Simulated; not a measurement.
Reactions of `[F][Ga]([F])[SiH3]`.

Isolated molecules relaxed with PBE0-D4/def2-TZVP; ΔE leaves out vibrations. CCSD(T)/CBS adds triple-zeta CCSD(T) − MP2 to the extrapolated MP2 energy (def2 sets, frozen cores). This one scheme is used for every species. def2 core potentials past Kr. For Ga, Ge, Te outer-core shells are correlated without core-valence functions, which leaves a few kJ/mol of doubt a bond. Scalar relativity is left out up to krypton. Each species was taken in one conformer, which may not be the lowest.

(1) Order these by ΔE at CCSD(T)/CBS, lowest first. (Estimate.)
A. `[F][Ga]([F])[SiH3]` + `C#[C][GeH3]` → `[SiH3]C#[C][GeH3]` + `[F][GaH][F]`
B. `[F][Ga]([F])[SiH3]` + HCl → `[F][Ga]([F])[Cl]` + SiH₄
C. `[F][Ga]([F])[SiH3]` + `C[SiH2][TeH]` → `C[SiH2][Te][SiH3]` + `[F][GaH][F]`
D. `[F][Ga]([F])[SiH3]` + H₂ → `[F][GaH][F]` + SiH₄
E. `[F][Ga]([F])[SiH3]` + `N[SiH](N)N` → `N[SiH](N)N[SiH3]` + `[F][GaH][F]`
F. `[F][Ga]([F])[SiH3]` + `NC(O)(F)F` → `OC(F)(F)N[SiH3]` + `[F][GaH][F]`
G. `[F][Ga]([F])[SiH3]` + `[SiH3]C(Cl)Cl` → `[SiH3]C([SiH3])(Cl)Cl` + `[F][GaH][F]`

Largest T1 diagnostic: 0.015, for `[F][Ga]([F])[SiH3]`.

## Answers

(1) B (-14.9 kcal/mol), C (-8.3 kcal/mol), E (-5.8 kcal/mol), F (-3.8 kcal/mol), A (-1.4 kcal/mol), D (+2.7 kcal/mol), G (+7.7 kcal/mol).

Wall-clock times of runs on species here (2 to 14 atoms): PBE0-D4/def2-TZVP relaxation (16 runs), 0.15 to 82 s each; PBE0-D4/def2-TZVP vibrational analysis (13 runs), 0.15 s to 2.9 min each. They ran on 2 to 4 threads of various AMD EPYC, Arm Neoverse and Intel Xeon processors (where recorded). Some hosts were shared, so the times are rough. The program was a development build.
